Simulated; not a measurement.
Start from `I[SiH2]C1=NC1` and change one atom or group to get `OC1=NC1`.

PBE0-D4/def2-TZVP geometries, multiplicity 1. Each molecule was computed in one conformer, which needn't be the lowest.

Elements past krypton have def2 core potentials.

| property | `I[SiH2]C1=NC1` |
| --- | --- |
| HOMO–LUMO gap (ωB97M-V/def2-TZVPP) / eV | 10.30 |
| HOMO energy (ωB97M-V/def2-TZVPP) / eV | -10.03 |
| LUMO energy (PBE0/def2-TZVPP) / eV | -1.76 |
| LUMO energy (ωB97M-V/def2-TZVPP) / eV | 0.27 |
| HOMO–LUMO gap (PBE0/def2-TZVPP) / eV | 6.06 |
| HOMO–LUMO gap (B3LYP/def2-TZVPP) / eV | 5.63 |

**Question.** Give the same properties after the change, and the shifts. (Best estimate.)

**Answer.** The program gave:
```tsv
property	`OC1=NC1`	shift
HOMO–LUMO gap (ωB97M-V/def2-TZVPP) / eV	12.23	1.93
HOMO energy (ωB97M-V/def2-TZVPP) / eV	-10.22	-0.19
LUMO energy (PBE0/def2-TZVPP) / eV	0.48	2.24
LUMO energy (ωB97M-V/def2-TZVPP) / eV	2.01	1.74
HOMO–LUMO gap (PBE0/def2-TZVPP) / eV	8.42	2.36
HOMO–LUMO gap (B3LYP/def2-TZVPP) / eV	7.79	2.16
```

With PBE0 the HOMO falls by 0.11 eV and the LUMO rises by 2.24 eV, so the gap widens by about 2.35 eV. PBE moves the HOMO by -0.07 eV and ωB97M-V by -0.19 eV.

B3LYP here is the variant with VWN-RPA as its local correlation; programs differ in this.

Spin–orbit coupling is left out; it splits and shifts lone-pair levels of the heavy atoms by tenths of an eV.

Positive LUMOs are unbound, so they and the gaps depend on the basis.

Wall-clock times of runs on species here (7 to 9 atoms): PBE0-D4/def2-TZVPP single point (2 runs), 1.7 to 3.7 s each on 2 to 4 threads; B97M-V/def2-TZVPP single point, 6 s on 2 threads; PBE0-D4/def2-TZVP relaxation (2 runs), 12 to 36 s each on 2 to 4 threads; PBE0-D4/def2-TZVP vibrational analysis, 57 s on 2 threads. The processor was Arm Neoverse V1. The hosts were shared with other jobs. The program was a development build.
